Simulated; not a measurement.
Isolated molecules relaxed with PBE0-D4/def2-TZVP; ΔE leaves out vibrations. CBS: MP2 limit from def2 TZ/QZ plus the TZ coupled-cluster correction, frozen cores. This one scheme is used for every species. DFT in def2-TZVPP. B3LYP here is the variant with VWN-RPA as its local correlation; programs differ in this. For Ge outer-core shells are correlated without core-valence functions, which leaves a few kJ/mol of doubt a bond. Scalar relativity is left out up to krypton. Each species was taken in one conformer, which may not be the lowest.

`O=C(O)[CH2][GeH3]` + NH₃ → `N[CH2][GeH3]` + `O=CO`  (substitution at a C–C bond)

`O=C(O)[CH2][GeH3]`:

Cartesian coordinates in Å:
```
O -1.972 -0.987 -0.211
C -0.839 -0.976 0.192
O -0.517 -1.373 1.440
C 0.347 -0.504 -0.567
Ge 0.662 1.424 -0.258
H -1.347 -1.628 1.866
H 1.247 -1.038 -0.264
H 0.165 -0.641 -1.632
H 0.956 1.664 1.229
H -0.578 2.216 -0.690
H 1.875 1.842 -1.104
```

NH₃:

```xyz
4

N     0.184    0.151   -0.151
H    -0.466   -0.349   -0.744
H     0.648   -0.538    0.429
H    -0.365    0.736    0.466
```

`N[CH2][GeH3]`:

Z-matrix (Å, degrees):
```
C
Ge 1 1.966
N 1 1.455 2 109.9
H 1 1.093 2 106.8 3 118.0
H 1 1.100 2 108.8 3 -126.9
H 2 1.540 1 110.4 3 173.0
H 2 1.542 1 108.9 3 53.8
H 2 1.536 1 110.6 3 -65.7
H 3 1.013 1 111.1 2 176.9
H 3 1.012 1 111.0 2 -64.1
```

`O=CO`:

Cartesian coordinates in Å:
```
O 0.975 -0.839 0.358
C 0.002 -0.148 0.391
O -0.464 0.572 -0.633
H -0.644 -0.008 1.268
H 0.130 0.423 -1.384
```

| level | ΔE (kcal/mol) | difference from CCSD(T)/CBS |
| --- | --- | --- |
| PBE-D4 | 19.1 | -1.3 |
| PBE0-D4 | 19.9 | -0.5 |
| B3LYP-D4 | 19.3 | -1.1 |
| ωB97X-V | 19.6 | -0.8 |
| ωB97M-V | 20.0 | -0.4 |
| B2PLYP | 19.3 | -1.1 |
| PBE | 18.5 | -1.9 |
| r2SCAN | 20.6 | 0.2 |
| PBE0 | 19.4 | -1.0 |
| MP2/def2-TZVPP | 20.9 | 0.5 |
| SCS-MP2/def2-TZVPP | 19.7 | -0.7 |
| CCSD/def2-TZVPP | 19.8 | -0.6 |
| CCSD(T)/def2-TZVPP | 20.0 | -0.4 |
| HF/def2-QZVPP | 19.0 | -1.4 |
| SCS-MP2/def2-QZVPP | 20.0 | -0.4 |
| MP2/CBS(def2) | 21.4 | 1.0 |
| CCSD(T)/CBS | 20.4 | 0 |

Largest T1 diagnostic among the species: 0.016.

The D4 term adds +1.0 kcal/mol with B3LYP and +0.6 kcal/mol with PBE0; it sums over pairs of atoms, weighted by their polarisabilities, and B3LYP, whose exchange is more repulsive, gets the larger term. From PBE to PBE0 (25 % exact exchange), in def2-TZVPP and without D4, ΔE moves by +0.9 kcal/mol. In def2-TZVPP, CCSD(T) changes the Hartree–Fock value by +1.0 kcal/mol (the triples alone add +0.2 kcal/mol) and MP2 changes it by +1.9 kcal/mol.

CCSD(T)/CBS has its own doubt, a few kJ/mol and more with outer-core shells, so smaller differences from it don't rank the levels.

Wall times of runs on species here (4 to 11 atoms): PBE-D4/def2-TZVPP single point (4 runs), 1.1 to 2.4 s each on 2 to 4 threads; B3LYP-D4/def2-TZVPP single point (4 runs), 0.83 to 4.7 s each on 2 to 4 threads; wB97X-V/def2-TZVPP single point (4 runs), 1.9 to 7 s each on 2 to 4 threads; PBE0-D4/def2-TZVP relaxation (4 runs), 2.4 to 52 s each on 2 to 4 threads; CCSD(T)/def2-TZVPP single point (4 runs), 1.6 s to 3.7 min each on 2 to 4 threads; CCSD(T)/def2-QZVPP single point (2 runs), 10 s to 8 min each on 2 threads. They ran on various AMD EPYC, Arm Neoverse and Intel Xeon processors. The hosts were shared, so the times are rough. The program was a development build.
